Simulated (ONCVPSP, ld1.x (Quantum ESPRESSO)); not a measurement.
# Hardness and transferability of assorted potentials

Generated with ld1.x 7.5 (TM, RRKJ, ultrasoft, PAW), atompaw 4.2 or ONCVPSP 4.0.1. The cutoff is in Ry: for ld1.x and atompaw files where the sum of valence levels is converged to 10 mRy in a Bessel basis, for ONCV files where the hardest occupied wave has 1 mHa per electron of residual kinetic energy. The error is the largest all-electron minus pseudo excitation energy over each file’s own four to seven test configurations (ionisations up to +4, promotions, holes and added fractions of an electron), all of which were solved. The labels leave out finer settings (local radius, basis sizes, second energies), which also bear on the numbers. Spin-polarised tests are not counted. The rows are a selection from randomly drawn settings: files with unsolved tests, undetermined cutoffs or missed reference levels are left out.

A true bound ghost makes a file unfit for plane-wave use even where its test errors are small: the radial tests pick states by their node count and pass the ghost by.

```csv
element,potential,cutoff (Ry),largest error (meV),bound ghosts
C,"ONCV, PBE, scalar-relativistic, rc 1.00/1.80 (sp), local smoothed, core correction yes, reference 2s1 2p3, qcut 5/7.7, projectors 2/2",82,+286,none
S,"ONCV, LDA (Perdew-Zunger), scalar-relativistic, rc 1.50/1.55 (sp), local smoothed, core correction no, reference 3s2 3p4, qcut 5.3/6.2, projectors 3/1",26,+114,none
Sn,"ONCV, LDA (Perdew-Wang 92), scalar-relativistic, rc 2.20/1.95/2.35 (spd), local smoothed, core correction yes, reference 5s2 5p2, qcut 2.6/4.7/4.5, projectors 2/3/2",64,+21,p
I,"TM, PBE, scalar-relativistic, rc 1.45/1.60 (sp), local p, core correction no, reference 5s1.5 5p5.5",60,-124,s
Lr,"ONCV, LDA (Perdew-Zunger), fully relativistic, rc 1.60/1.60/1.75/1.25 (spdf), local smoothed, core correction yes, reference 5f14 6s2 6p6 7s2, qcut 5.7/4.8/5/11.6, projectors 2/2/2/2",128,-23,"s, p3/2"
```

**Question.** Fill in the row for Pd: ONCV, PBEsol, scalar-relativistic, rc 1.35/1.15/1.65 (spd), local smoothed, core correction yes, reference 4s2 4p6 4d9, qcut 10.5/8.1/7.8, projectors 2/2/2.

**Answer.** cutoff 73 Ry, largest error -75 meV, bound ghosts: none.

Timing: 6 timed runs behind this needed 2.6 to 7 s of wall time each (median 3.3 s), on one thread (processor not recorded).
